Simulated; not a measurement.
Calculated with an electronic-structure code (gas phase, PBE0-D4/def2-TZVP geometries, no zero-point term in ΔE). CBS: MP2 limit from def2 TZ/QZ plus the TZ coupled-cluster correction, frozen cores. This one scheme is used for every species. One conformer a species, not always the lowest.

`BC=O` + `N=CO` → `BN=CO` + `C=O`  (ligand exchange at a B–C bond)

```tsv
species	CCSD(T)/CBS(def2) energy (Eh)
`BC=O`	-139.76288
`N=CO`	-169.71775
`BN=CO`	-195.12883
`C=O`	-114.39408
```

(1) Work out ΔE.

Largest T1 diagnostic among the species: 0.021, so the coupled-cluster value is less sure than usual.

## Answers

(1) ΔE = (-195.12883) + (-114.39408) − (-139.76288) − (-169.71775) = -0.04228 Eh = -111.0 kJ/mol.

Leaving LDA and LC-ωPBE aside and taking each functional with its dispersion term where it has one, the values, not all of them listed here, spread over 12.3 kJ/mol, from BHLYP-D4 to revPBE-D4. LDA lies −5.1 kJ/mol from PBE without D4. At CCSD(T), def2-SVP lies −16.5 kJ/mol from the extrapolated value and def2-TZVPP −0.7 kJ/mol.

Wall-clock times of runs on species here (4 to 8 atoms): CCSD(T)/def2-SVP single point (4 runs), 0.3 to 3.4 s each; PBE0-D4/def2-TZVP vibrational analysis (4 runs), 4 s to 2 min each. They ran on 2 threads of various Arm Neoverse processors (where recorded). Some hosts were shared, and the program was a development build.
